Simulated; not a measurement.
Values are calculated unless marked as measured or tabulated.
Species: the neptunium ion Np4+. Configuration: [Hg] 5f3.25 6p5.75 (fractional occupations, a model configuration). Level of theory: scalar-relativistic Kohn-Sham, LDA (Slater exchange, VWN5 correlation), spin-unpolarised, spherical densities, finite nucleus; Fermi nuclear charge, rms radius 5.7436 fm (a radial shooting solver on a logarithmic mesh with Libxc functionals).

Radial electron density D(r) = 4 pi r^2 rho(r):

r (bohr),D(r) (e/bohr)
0.001118,26.82
0.001502,38.59
0.002004,53.62
0.002694,72.70
0.003594,93.63
0.004831,114.6
0.006444,129.7
0.008664,134.7
0.01156,128.5
0.01554,119.1
0.02072,123.5
0.02786,151.0
0.03716,179.9
0.04996,175.1
0.06663,148.2
0.08958,156.4
0.1195,176.5
0.1606,135.9
0.2142,109.3
0.288,127.8
0.3842,91.03
0.5165,47.11
0.6889,39.05
0.9262,25.20
1.235,14.11
1.661,8.275
2.215,3.042
2.978,0.4626
3.972,0.02574
5.341,0.0003547

D(r) has 4 maxima, at r = 0.00839, 0.0416, 0.117, 0.288 bohr, and minima at 0.0170, 0.0733, 0.206 bohr, inside which lie 1.83, 10.79, 30.17 electrons.

Timing: the calculation behind this took 0.18 s (wall time) on one thread (processor not recorded).
